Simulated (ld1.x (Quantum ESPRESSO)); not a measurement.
Results of a calculation; reference values are marked as such.
# Pseudopotentials across the periodic table

Generated with ld1.x 7.5 (TM, RRKJ, ultrasoft, PAW), atompaw 4.2 or ONCVPSP 4.0.1. The cutoff is in Ry: for ld1.x and atompaw files where the sum of valence levels is converged to 10 mRy in a Bessel basis, for ONCV files where the hardest occupied wave has 1 mHa per electron of residual kinetic energy. The error is the largest all-electron minus pseudo excitation energy over each file’s own test configurations (ionisations up to +4, promotions, holes and added fractions of an electron), all of which were solved. The labels leave out finer settings (local radius, basis sizes, second energies), which also bear on the numbers. Spin-polarised tests are not counted. The rows are a selection from randomly drawn settings: files with unsolved tests, undetermined cutoffs or missed reference levels are left out.

A true bound ghost makes a file unfit for plane-wave use even where its test errors are small: the radial tests pick states by their node count and pass the ghost by.

| element | potential | cutoff (Ry) | largest error (meV) | bound ghosts |
| --- | --- | --- | --- | --- |
| C | RRKJ, PBE, scalar-relativistic, rc 1.05/1.40/1.20 (spd), local s, core correction yes, reference 2s2 2p2 | 45 | +253 | none |
| Si | ultrasoft, PBE, scalar-relativistic, rc 1.55/2.30/2.20 (spd), local smoothed, core correction yes, reference 3s2 3p2 | 12 | +17 | none |
| V | TM semilocal, LDA (PZ), scalar-relativistic, rc 1.56/1.22/2.66 (spd), local d, core correction yes, reference 3s2 3p6 3d3 4s0 4p0 | 70 | +2480 | none |
| Mo | TM, LDA (PZ), scalar-relativistic, rc 1.55/1.70/2.00 (spd), local smoothed, core correction yes, reference 4s2 4p6 4d4 5s0 5p0 | 60 | +585 | none |
| Cd | TM, PBE, scalar-relativistic, rc 1.80/1.45/1.70 (spd), local smoothed, core correction no, reference 4p6 4d10 5s0 5p0 | 70 | +156 | s |
| Cd | TM semilocal, LDA (PZ), scalar-relativistic, rc 2.10/1.90/1.75 (spd), local p, core correction no, reference 4d10 5s0 5p0 | 70 | -153 | none |
| At | TM, PBEsol, scalar-relativistic, rc 1.75/2.10/2.10 (spd), local smoothed, core correction yes, reference 6s2 6p5 | 30 | -195 | d |
| Np | TM semilocal, LDA (PZ), scalar-relativistic, rc 3.10/4.00/3.90/1.80 (spdf), local f, core correction no, reference 5f4 6d1 7s1 7p0 | 90 | +344 | none |

Problem. Fill in the row for Te: TM, PBEsol, scalar-relativistic, rc 1.55/1.80/1.45 (spd), local d, core correction yes, reference 5s2 5p3.

Solution. cutoff 50 Ry, largest error -199 meV, bound ghosts: s, p.

Cost: 9 timed runs behind this took 0.67 to 3 s of wall time each (median 1.4 s), on one thread (processor not recorded).
